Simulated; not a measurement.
Results of a calculation; reference values are marked as such.
Dispersion coefficients C6 (hartree bohr^6) between ground-configuration atoms and ions, from the Casimir-Polder integral (3/pi) of alpha_A(iw) alpha_B(iw). Level of theory: scalar-relativistic Kohn-Sham, LDA (Slater exchange, VWN5 correlation), spin-polarised, spherical densities, finite nucleus; open shells are filled with parallel spins first (spin-orbit coupling, left out, can overturn this in heavy ions); Fermi nuclear charge, rms radius of each element as measured or else 0.836 A^(1/3) + 0.57 fm (a radial shooting solver on a logarithmic mesh with Libxc functionals). Response by self-consistent Sternheimer equations with the Hartree and adiabatic LDA kernel, the relativistic mass of each level held fixed and spin-orbit coupling left out. For heavy and open-shell atoms this level of theory can miss by tens of per cent.

\begin{tabular}{lrrrrrrrr}
C6 & Al+ & Db3+ & Ar & Hf+ & Ne & Pr2+ & Pa2+ & Ca2+ \\ \hline
Al+ & 115.9 &  &  &  &  &  &  &  \\
Db3+ & 74.14 & 66.35 &  &  &  &  &  &  \\
Ar & 83.34 & 66.37 & 70.62 &  &  &  &  &  \\
Hf+ & 235.3 & 156.1 & 172.1 & 480.6 &  &  &  &  \\
Ne & 24.03 & 22.08 & 22.15 & 50.68 & 7.403 &  &  &  \\
Pr2+ & 79.22 & 68.07 & 69.49 & 166.3 & 22.70 & 71.07 &  &  \\
Pa2+ & 131.5 & 104.7 & 109.4 & 273.2 & 34.70 & 109.6 & 172.3 &  \\
Ca2+ & 27.99 & 26.84 & 26.64 & 59.40 & 9.036 & 27.54 & 41.71 & 11.09 \\
\end{tabular}

Static polarisabilities (bohr^3): Al+ ([Ne] 3s2) 23.31, Db3+ ([Rn] 5f14 6d2) 10.30, Ar ([Ar]) 12.02, Hf+ ([Xe] 4f14 5d1 6s2) 48.96, Ne ([Ne]) 3.055, Pr2+ ([Xe] 4f3) 15.73, Pa2+ ([Rn] 5f2 6d1) 23.57, Ca2+ ([Ar]) 3.344. The combination rule 2 Ca Cb / ((alpha_b/alpha_a) Ca + (alpha_a/alpha_b) Cb) gives 67.93 for Ar-Db3+, against 66.37 from the integral.

Timing: 8 timed runs behind this took 0.28 to 2.5 s of wall time each (median 1 s), on one thread (processor not recorded).
